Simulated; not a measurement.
Values are calculated unless marked as measured or tabulated.
Species: the radium ion Ra3+. Configuration: [Hg] 6p5. Code: a radial shooting solver on a logarithmic mesh with Libxc functionals. Model: scalar-relativistic Kohn-Sham, XLYP, spin-polarised, spherical densities, finite nucleus; open shells are filled with parallel spins first (spin-orbit coupling, left out, can overturn this in heavy ions); Fermi nuclear charge, rms radius 5.7211 fm.

Local quantities along the radius. ELF = 1/(1 + alpha^2) is the electron localisation function; alpha = (tau - tau_W)/tau_unif compares the Pauli kinetic energy density with that of the uniform gas (summed over spins). tau is taken from the large components.

r (bohr)	ELF	alpha
0.0007808	1.000	0.01997
0.001067	1.000	0.02219
0.001469	0.999	0.02569
0.002007	0.999	0.03111
0.002742	0.998	0.04009
0.003745	0.997	0.05596
0.005117	0.993	0.08656
0.006991	0.977	0.1521
0.009627	0.910	0.3135
0.01315	0.676	0.6931
0.01797	0.377	1.287
0.02455	0.381	1.273
0.03353	0.638	0.7530
0.04581	0.739	0.5936
0.06309	0.508	0.9839
0.08619	0.368	1.312
0.1177	0.657	0.7227
0.1609	0.614	0.7922
0.2198	0.299	1.532
0.3002	0.654	0.7268
0.4135	0.632	0.7637
0.5648	0.315	1.475
0.7717	0.625	0.7744
1.054	0.529	0.9428
1.44	0.384	1.266
1.983	0.693	0.6657
2.71	0.629	0.7672
3.702	0.151	2.372
5.057	0.003	18.00

On this mesh the ELF has minima near r = 0.021, 0.086, 0.22, 0.56, 1.4 bohr, which separate the shells, and maxima near 0.046 (0.74), 0.14 (0.71), 0.35 (0.72), 0.91 (0.65), 2.3 (0.72).

Self-consistent cycle (total energy in hartree, residual of the potential): 1: -24939.89336, 2e+01; 2: -24959.28530, 1e+01; 3: -24963.77956, 1e+00; 4: -24963.52528, 6e-01; 5: -24963.55089, 6e-02; 6: -24963.55942, 3e-03; 7: -24963.55954, 1e-03; 8: -24963.55953, 2e-04; 9: -24963.55953, 4e-05; 10: -24963.55953, 3e-05; 11: -24963.55953, 7e-06; 12: -24963.55953, 2e-07; 13: -24963.55953, 8e-08; 14: -24963.55953, 2e-08; 15: -24963.55953, 2e-09.

Run time: the calculation behind this took 0.31 s of wall time on one thread (processor not recorded).
